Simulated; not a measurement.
Values are calculated unless marked as measured or tabulated.
Species: B3+. Configuration: [He].

Level of theory: Dirac Kohn-Sham, exchange-only LDA, spin-unpolarised, spherical densities, finite nucleus; Fermi nuclear charge, rms radius 2.406 fm (a radial shooting solver on a logarithmic mesh with Libxc functionals).

Energy parts (eV):
part                 energy
total              -587.410
kinetic             587.780
electron-nucleus  -1264.187
Hartree             156.060
exchange            -67.063

Orbitals (lengths in bohr, moments of r in powers of bohr; r(90%) holds 90 % of the orbital's charge):
| orbital | occ. | eigenvalue (eV) | r(90%) | <r^2> |
|---|---|---|---|---|
| 1s1/2 | 2 | -226.8522 | 0.591 | 0.1465 |
| 2s1/2 | 0 | -40.3378 | 2.39 | 2.807 |
| 2p1/2 | 0 | -35.3264 | 2.31 | 2.470 |
| 2p3/2 | 0 | -35.3170 | 2.32 | 2.472 |

The highest occupied level is 1s1/2 at -226.85 eV. The electron density at the nucleus is 69.21 e/bohr^3. Summed over all electrons, <r^2> = 0.2930 bohr^2, which gives a Langevin (diamagnetic) susceptibility term of -0.232 x 10^-6 cm^3/mol. The density falls to 0.001 e/bohr^3 at r = 1.24 bohr. For comparison, the ionisation energy in NIST's Atomic Spectra Database is 259.37 eV (theoretical). In exact Kohn-Sham theory the highest level is minus the ionisation energy, but local and semilocal functionals leave it too shallow, through self-interaction and a potential that decays too fast; potentials with the right tail come closer.

The run behind this took 0.04 s on one thread (processor not recorded).
